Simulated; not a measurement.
C2H7NOSi (`N/C([SiH3])=C\O`), relaxed with RKS PBE-D4/def2-SVP from a rough embedded geometry. The force threshold is 0.03 eV/Å; the program also tests the step.

Total charge 0; spin multiplicity 1.

Start:

```xyz
12

N     1.168   -0.540   -0.663
C     0.021   -0.051   -0.153
Si    0.144    0.992    1.391
C    -1.162   -0.305   -0.612
O    -1.359   -0.981   -1.862
H     1.085   -1.548   -1.008
H     2.008   -0.500   -0.068
H    -0.826    0.530    2.456
H    -0.038    2.466    1.098
H     1.533    0.849    1.983
H    -2.131    0.049   -0.296
H    -0.444   -0.962   -2.266
```

(1) By how much does the energy fall, and how many steps does the optimiser take? (Estimate.)

(2) Which bonds change most? (Best estimate.)

(3) Give the relaxed structure. (Estimate.)

## Answers

(1) The calculation gave: 0.74 eV, in 13 steps.

(2) Computed: N1–C2 from 1.347 to 1.457 Å; C4–O5 from 1.435 to 1.336 Å; C2–C4 from 1.294 to 1.369 Å; N1–H6 from 1.069 to 1.029 Å.

(3) The calculation gave: 
```xyz
12

N     1.058   -0.529   -0.925
C    -0.052   -0.064   -0.105
Si    0.165    0.881    1.486
C    -1.264   -0.404   -0.646
O    -1.343   -1.082   -1.795
H     1.674   -1.170   -0.407
H     1.653    0.250   -1.241
H    -1.182    1.203    2.080
H     0.924    2.169    1.266
H     0.968    0.091    2.493
H    -2.237   -0.153   -0.193
H    -0.366   -1.192   -2.013
```
